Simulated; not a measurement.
All-electron atom: neutral boron in [He] 2s2 2p1 (the NIST ground configuration). All-electron calculation, non-relativistic Kohn-Sham, TPSS, spin-polarised, spherical densities, point nucleus; open shells are filled with parallel spins first; meta-GGA in the generalised Kohn-Sham scheme. Program: a radial shooting solver on a logarithmic mesh with Libxc functionals.

Normalised radial functions P(r) = r R(r), r in bohr:

r	1s down	2s down	2p up
0.01119	0.2205	0.0461	0.0004
0.01541	0.2974	0.0622	0.0008
0.02139	0.4007	0.0837	0.0015
0.02969	0.5337	0.1114	0.0028
0.04121	0.6997	0.1458	0.0052
0.05676	0.8922	0.1853	0.0096
0.07879	1.1111	0.2290	0.0176
0.1094	1.3281	0.2695	0.0315
0.1518	1.5011	0.2944	0.0553
0.2091	1.5724	0.2858	0.0928
0.2903	1.4902	0.2205	0.1514
0.4029	1.2284	0.0789	0.2345
0.5594	0.8381	-0.1387	0.3408
0.7703	0.4520	-0.3902	0.4577
1.069	0.1721	-0.6229	0.5738
1.484	0.0442	-0.7275	0.6329
2.061	0.0062	-0.6581	0.6016
2.861	0.0004	-0.4415	0.4729
3.939	0.0000	-0.2184	0.2954
5.469	0.0000	-0.0716	0.1423
7.592	0.0000	-0.0137	0.0484

1s down: eigenvalue -182.30 eV, 0 radial nodes, <r> = 0.327 bohr, 90 % of the charge inside 0.587 bohr. 2s down: eigenvalue -8.859 eV, 1 radial node at r = 0.459 bohr, <r> = 1.98 bohr, 90 % of the charge inside 3.15 bohr. 2p up: eigenvalue -3.980 eV, 0 radial nodes, <r> = 2.25 bohr, 90 % of the charge inside 3.84 bohr.

Empty levels of this run are not shown, since the potential may be unsettled where no density lies.

Timing: the run behind this took 0.2 s of wall time on one thread (processor not recorded).
